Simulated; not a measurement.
AlH5O2Si2. Charge 0, multiplicity 1.

Cartesian coordinates in Å:
```
Si -1.167 -0.087 -2.140
Al 0.007 -0.006 -0.013
O 1.068 1.124 0.778
Si 1.137 0.083 2.079
O 0.127 -1.045 1.380
H -1.338 -1.497 -2.575
H -0.404 0.660 -3.173
H -2.509 0.537 -1.986
H 2.503 -0.441 2.329
H 0.575 0.671 3.321
```

Problem. What are the harmonic wavenumbers in cm⁻¹ at PBE0-D4/def2-TZVP (finite differences of forces, unscaled)? (Best estimate.)

Solution. The program gave: 6i, 93, 106, 284, 296, 464, 464, 589, 640, 657, 704, 802, 807, 865, 869, 922, 934, 936, 1010, 2218, 2231, 2231, 2235, 2236.

Wall-clock times of runs on this molecule (10 atoms): PBE0-D4/def2-TZVP relaxation, 23 s; PBE0-D4/def2-TZVP vibrational analysis, 2.7 min. They ran on 4 threads (processor not recorded). The program was a development build.
